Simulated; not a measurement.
**Match the barriers**

Saddle point of C3H11ClSi, closed shell (C₃H₁₀Si (C[SiH](C)C) + HCl → C₃H₉ClSi (C[Si](C)(C)Cl) + H₂; bonds formed: Si1–Cl7, H2–H6; bonds broken: Si1–H2, H6–Cl7), PBE0-D4/def2-TZVP structure:

```
16
angstrom
Si 0.1322 0.0315 0.0156
H 1.6315 -0.8767 -0.2522
C -0.5803 -1.6053 -0.5841
C -0.2752 1.2920 -1.2805
C -0.3703 0.2135 1.7901
H 1.9751 -0.1364 0.0187
Cl 2.1706 1.5458 0.6107
H -1.6734 -1.5290 -0.5919
H -0.3122 -2.4390 0.0698
H -0.2598 -1.8489 -1.6006
H -0.2683 2.2969 -0.8602
H 0.4726 1.2640 -2.0759
H -1.2512 1.0668 -1.7219
H -0.3562 1.2607 2.0899
H -1.3664 -0.2141 1.9388
H 0.3313 -0.3219 2.4338
```

Basis: def2-TZVPP, with def2-QZVPP for the basis limit; cores frozen in the correlated methods. Extrapolation: Hartree–Fock as exp(−7.88 √X), correlation as X^−2.97. Four methods, as single points on the PBE0-D4 structures, gave these electronic barriers from the start structure: 1.207, 1.271, 1.483, 2.006 eV.

(1) The methods were, in alphabetical order, HF, MP2, PBE-D4, r2SCAN-D4. Which gave which? (A judgement: the text doesn't fix the answer.)

The T1 diagnostic stays at or below 0.011.

Results:

(1) Computed: PBE-D4 1.207; r2SCAN-D4 1.271; MP2 1.483; HF 2.006 eV. For comparison, CCSD(T) at an estimated basis limit (MP2 extrapolated from triple and quadruple zeta, plus CCSD(T) − MP2 in triple zeta) gives 1.462 eV.

For scale, one of the runs: CCSD(T)/def2-TZVPP, 331 basis functions, launched by `dft run in.yaml --threads 8 --pin off --events-out ev --progress --plain --max-ram 19148MiB`. Hardware: 8 CPU threads of an Intel Xeon, shared host. Wall time 3.6 min; peak host memory 14 GiB.
